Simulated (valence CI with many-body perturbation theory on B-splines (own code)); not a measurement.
Lr LXXII in brief

Method: relativistic CI+MBPT: four valence electrons over a frozen Dirac-Fock core [Ar] 3d10, a basis of 11 s, 11 p, 10 d, 8 f, 5 g, 2 h functions for each j, with the one-electron correlation potential Σ1, the two-electron term Σ2, the three-electron term Σ3, Breit, model QED; selected CI, second order for the rest, scaled by the run's own slope (own B-spline code, finite nucleus).

The last digits are not significant, and no measured levels were compared; by estimate large intervals hold to a few tenths of a per cent, small ones and those within an open d or f shell to about a per cent. Among the levels kept, up to 620 cm⁻¹ of a level comes from second order outside the variational space, and about a tenth of that is noise between levels of different J, which matters for small intervals.

Levels are named by their leading jj configuration (3d3/2^4 stands for four electrons in 3d with j = 3/2), which in mixed levels can hold well under half, so a name can repeat and another be missing.

Rates and lifetimes use the calculated energies. Strong lines usually hold to 10 to 20 %, long lifetimes can be off by a factor of two.

(1) What is the ground level?

(2) Where does the other parity begin?

(3) What is the ionisation energy?

(4) How well does LS coupling describe the low levels?

(5) Name the longest-lived excited levels whose lifetime is computed, and their main decay.

Results:

(1) (4s^2 4p1/2^2) J=0, composition 68 % 4s2.4p2 3P + 32 % 4s2.4p2 1S.

(2) At (4s 4p1/2^2 4p3/2) J=2, 55.88 Ry.

(3) 5925.8 eV; NIST lists 5920 ± 60 eV (theoretical).

(4) Among the lowest 20 levels the leading LS term, summed over configurations, holds 54 % on average. For single configurations the figures are 53 % in LS and 99 % in jj coupling. Terms mix most in the J = 2 level at 85.19 Ry, where the leading one holds 26 %.

(5) (4s^2 4p1/2 4p3/2) J=2 at 42.95 Ry lives 5.37 ns, mostly by E2 to (4s^2 4p1/2^2) J=0; (4s^2 4p1/2 4p3/2) J=1 at 42.48 Ry lives 909 ps, mostly by M1 to (4s^2 4p1/2^2) J=0.

Run time: a run of the calculation behind this took 2.3 min of wall time on one thread of Arm Neoverse V2. The host was shared with other jobs, which can slow a run.
